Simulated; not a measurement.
Reactions of GaH5Sn (`[GaH2][SnH3]`).

Gas-phase electronic energies from the program, PBE0-D4/def2-TZVP geometries. CCSD(T)/CBS adds triple-zeta CCSD(T) − MP2 to the extrapolated MP2 energy (def2 sets, frozen cores). This one scheme is used for every species. DFT in def2-TZVPP. def2 core potentials past Kr. For Ga, Sb, Se, Sn outer-core shells are correlated without core-valence functions, which leaves a few kJ/mol of doubt a bond. Scalar relativity is left out up to krypton. Each species was taken in one conformer, which may not be the lowest. Close contacts that the SMILES don't draw, and that count in the energies: Ga···O 2.20 Å in `O[Si](O)(O)[O][GaH2]`.

```tsv
reaction	LDA (SPW92) (eV)	CCSD/CBS(def2) (eV)	PBE0-D4 (eV)	CCSD(T)/CBS(def2) (eV)
`[GaH2][SnH3]` + dimethylamine → `C[N](C)[GaH2]` + `[SnH4]`	-0.13	0.00	0.04	-0.04
`[GaH2][SnH3]` + `[AlH2][SH]` → `[AlH2][S][SnH3]` + `[GaH3]`	0.00	-0.10	-0.08	-0.12
`[GaH2][SnH3]` + CH₃SH → `C[S][SnH3]` + `[GaH3]`	0.09	0.04	0.05	0.02
`[GaH2][SnH3]` + `[OH][SbH2]` → `[GaH2][O][SbH2]` + `[SnH4]`	-0.22	-0.23	-0.17	-0.25
`[GaH2][SnH3]` + `[SiH3]N[SiH3]` → `[SiH3][N]([SiH3])[GaH2]` + `[SnH4]`	-0.12	-0.09	-0.05	-0.13
`[GaH2][SnH3]` + H₂Se → `[SeH][SnH3]` + `[GaH3]`	-0.11	-0.21	-0.18	-0.21
`[GaH2][SnH3]` + HCl → `[Cl][SnH3]` + `[GaH3]`	-0.21	-0.34	-0.31	-0.33
`[GaH2][SnH3]` + `O=CO` → `O=C[O][SnH3]` + `[GaH3]`	0.23	0.13	0.23	0.10
`[GaH2][SnH3]` + H–F → `[F][GaH2]` + `[SnH4]`	-0.43	-0.39	-0.40	-0.39
`[GaH2][SnH3]` + orthosilicic acid → `O[Si](O)(O)[O][GaH2]` + `[SnH4]`	-0.46	-0.38	-0.35	-0.42
```

Largest T1 diagnostic: 0.017, for `O=C[O][SnH3]`.

Wall times of runs on species here (2 to 12 atoms): PBE0-D4/def2-TZVPP single point (23 runs), 0.15 to 14 s each on 2 to 4 threads, plus one NVIDIA H100 GPU for one of the runs; PBE0-D4/def2-TZVP vibrational analysis (23 runs), 1.2 s to 4.1 min each on 2 to 4 threads, plus one NVIDIA H100 GPU for one of the runs. They ran on various AMD EPYC, Arm Neoverse and Intel Xeon processors (where recorded). Some hosts and some GPUs were shared with other jobs. The program was a development build.
